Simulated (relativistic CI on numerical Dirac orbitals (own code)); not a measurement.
**Calculated levels, Cf72+**

These numbers are calculated, not measured: Dirac-Coulomb-Breit CI, separate exchange-only KLI orbitals for each configuration, model QED (radiative potential, 1s self-energy scaled to tabulated hydrogen-like ionisation energies), unscaled Slater integrals (own radial code, finite nucleus).

Configuration list (outside the closed core [Ne]): 3s2.3p6.3d8, 3s2.3p5.3d9, 3s2.3p4.3d10, 3s.3p6.3d9, 3p6.3d10, 3s.3p5.3d10, 3s2.3p6.3d7.4s, 3s2.3p6.3d7.4p, 3s2.3p4.3d9.4s, 3s2.3p6.3d7.4d, 3s2.3p5.3d8.4s, 3s2.3p6.3d7.4f, 3s2.3p4.3d9.4p, 3s2.3p4.3d9.4d, 3s2.3p5.3d8.4p, 3s2.3p6.3d6.4s2. Levels of other configurations are missing.

The lowest level is 3s2.3p6.3d8 3F_4, with 83 % of that term; Hund's rules for 3s2.3p6.3d8 give 3F with J = 4, in agreement.

| No. | Configuration | Term | J | E (eV) | % | Landé g | jj configuration (%) |
| --- | --- | --- | --- | --- | --- | --- | --- |
| 1 | 3s2.3p6.3d8 | 3F | 4 | 0.00 | 83 | 1.186 | 3d5/2^4 (100) |
| 2 | 3s2.3p6.3d8 | 1D | 2 | 13.51 | 48 | 1.171 | 3d5/2^4 (100) |
| 3 | 3s2.3p6.3d8 | 1S | 0 | 44.27 | 56 |  | 3d5/2^4 (100) |
| 4 | 3s2.3p6.3d8 | 3F | 3 | 254.63 | 100 | 1.061 | 3d3/2^3 3d5/2^5 (100) |
| 5 | 3s2.3p6.3d8 | 3P | 2 | 268.77 | 51 | 1.140 | 3d3/2^3 3d5/2^5 (100) |
| 6 | 3s2.3p6.3d8 | 1G | 4 | 274.61 | 83 | 1.020 | 3d3/2^3 3d5/2^5 (100) |
| 7 | 3s2.3p6.3d8 | 3P | 1 | 277.32 | 100 | 1.481 | 3d3/2^3 3d5/2^5 (100) |
| 8 | 3s2.3p6.3d8 | 3F | 2 | 519.56 | 65 | 0.789 | 3d3/2^2 3d5/2^6 (100) |
| 9 | 3s2.3p6.3d8 | 3P | 0 | 555.40 | 56 |  | 3d3/2^2 3d5/2^6 (100) |
| 10 | 3s2.3p5.3d9 | 3F° | 4 | 787.45 | 100 | 1.228 | 3p3/2^3 3d5/2^5 (100) |
| 11 | 3s2.3p5.3d9 | 1D° | 2 | 802.16 | 49 | 1.176 | 3p3/2^3 3d5/2^5 (100) |
| 12 | 3s2.3p5.3d9 | 3D° | 3 | 825.32 | 74 | 1.229 | 3p3/2^3 3d5/2^5 (99) |
| 13 | 3s2.3p5.3d9 | 1P° | 1 | 841.57 | 57 | 1.101 | 3p3/2^3 3d5/2^5 (100) |
| 14 | 3s2.3p5.3d9 | 3D° | 2 | 1063.59 | 54 | 1.054 | 3p3/2^3 3d3/2^3 3d5/2^6 (100) |
| 15 | 3s2.3p5.3d9 | 3P° | 0 | 1075.82 | 100 |  | 3p3/2^3 3d3/2^3 3d5/2^6 (100) |
| 16 | 3s2.3p5.3d9 | 3F° | 3 | 1076.81 | 55 | 1.033 | 3p3/2^3 3d3/2^3 3d5/2^6 (99) |
| 17 | 3s2.3p5.3d9 | 3P° | 1 | 1076.92 | 50 | 1.019 | 3p3/2^3 3d3/2^3 3d5/2^6 (100) |
| 18 | 3s2.3p4.3d10 | 3P | 2 | 1622.76 | 67 | 1.313 | 3p3/2^2 (100) |
| 19 | 3s2.3p4.3d10 | 1S | 0 | 1653.48 | 66 |  | 3p3/2^2 (100) |
| 20 | 3s2.3p5.3d9 | 3P° | 2 | 2123.27 | 48 | 1.272 | 3p1/2 3p3/2^4 3d5/2^5 (100) |
| 21 | 3s2.3p5.3d9 | 3F° | 3 | 2131.88 | 42 | 1.085 | 3p1/2 3p3/2^4 3d5/2^5 (100) |
| 22 | 3s2.3p5.3d9 | 3F° | 2 | 2354.78 | 74 | 0.741 | 3p1/2 3p3/2^4 3d3/2^3 3d5/2^6 (100) |
| 23 | 3s2.3p5.3d9 | 3D° | 1 | 2404.12 | 49 | 0.816 | 3p1/2 3p3/2^4 3d3/2^3 3d5/2^6 (100) |
| 24 | 3s.3p6.3d9 | 3D | 3 | 2496.65 | 100 | 1.310 | 3s 3d5/2^5 (100) |
| 25 | 3s.3p6.3d9 | 1D | 2 | 2514.19 | 54 | 1.058 | 3s 3d5/2^5 (99) |
| 26 | 3s.3p6.3d9 | 3D | 1 | 2756.25 | 100 | 0.478 | 3s 3d3/2^3 3d5/2^6 (100) |
| 27 | 3s.3p6.3d9 | 3D | 2 | 2763.69 | 54 | 1.071 | 3s 3d3/2^3 3d5/2^6 (97) |
| 28 | 3s2.3p4.3d10 | 3P | 1 | 2928.45 | 100 | 1.480 | 3p1/2 3p3/2^3 (100) |
| 29 | 3s2.3p4.3d10 | 1D | 2 | 2948.93 | 65 | 1.131 | 3p1/2 3p3/2^3 (96) |
| 30 | 3s2.3p6.3d7.4s | 5F | 5 | 3216.86 | 53 | 1.271 | 3d5/2^3 4s (100) |
| 31 | 3s2.3p6.3d7.4s | 3F | 4 | 3222.25 | 42 | 1.110 | 3d5/2^3 4s (100) |
| 32 | 3s2.3p6.3d7.4s | 3P | 2 | 3238.48 | 51 | 1.391 | 3d5/2^3 4s (100) |
| 33 | 3s2.3p6.3d7.4s | 1P | 1 | 3240.61 | 32 | 0.985 | 3d5/2^3 4s (100) |
| 34 | 3s2.3p6.3d7.4s | 3D | 3 | 3249.60 | 53 | 1.326 | 3d5/2^3 4s (99) |
| 35 | 3s2.3p6.3d7.4s | 1D | 2 | 3252.83 | 32 | 1.055 | 3d5/2^3 4s (99) |
| 36 | 3s.3p5.3d10 | 3P° | 2 | 3286.04 | 100 | 1.475 | 3s 3p3/2^3 (100) |
| 37 | 3s.3p5.3d10 | 1P° | 1 | 3338.51 | 64 | 1.159 | 3s 3p3/2^3 (100) |
| 38 | 3s2.3p6.3d7.4p | 3F° | 4 | 3374.60 | 34 | 1.245 | 3d5/2^3 4p1/2 (100) |
| 39 | 3s2.3p6.3d7.4p | 3G° | 5 | 3376.93 | 37 | 1.137 | 3d5/2^3 4p1/2 (100) |
| 40 | 3s2.3p6.3d7.4p | 3P° | 1 | 3395.29 | 30 | 1.323 | 3d5/2^3 4p1/2 (100) |
| 41 | 3s2.3p6.3d7.4p | 3D° | 2 | 3396.21 | 29 | 1.054 | 3d5/2^3 4p1/2 (100) |
| 42 | 3s2.3p6.3d7.4p | 3P° | 2 | 3406.70 | 28 | 1.281 | 3d5/2^3 4p1/2 (99) |
| 43 | 3s2.3p6.3d7.4p | 3F° | 3 | 3408.09 | 27 | 1.101 | 3d5/2^3 4p1/2 (99) |
| 44 | 3s2.3p6.3d7.4s | 5F | 4 | 3474.09 | 72 | 1.258 | 3d3/2^3 3d5/2^4 4s (100) |
| 45 | 3s2.3p6.3d7.4s | 3F | 3 | 3477.62 | 46 | 1.056 | 3d3/2^3 3d5/2^4 4s (100) |

Energies count from the lowest computed level; ° marks odd parity. Filled j subshells are mostly left out of the jj labels.

The mean weight of the leading LS term, summed over parents, in these 45 levels is 61 %, and that of the leading jj configuration (from the same eigenvectors) 100 %, so jj coupling describes them better and the LS labels are nominal.

At this charge energies of transitions that change n are usually good to better than 1 %, and those within a shell (Δn = 0) to a few per cent.

LS names give the leading component of a level, which can be under half, so a name can repeat, a term be missing and a line seem to break the LS rules.

Run time: the run behind this took 1.1 s on one thread (processor not recorded).
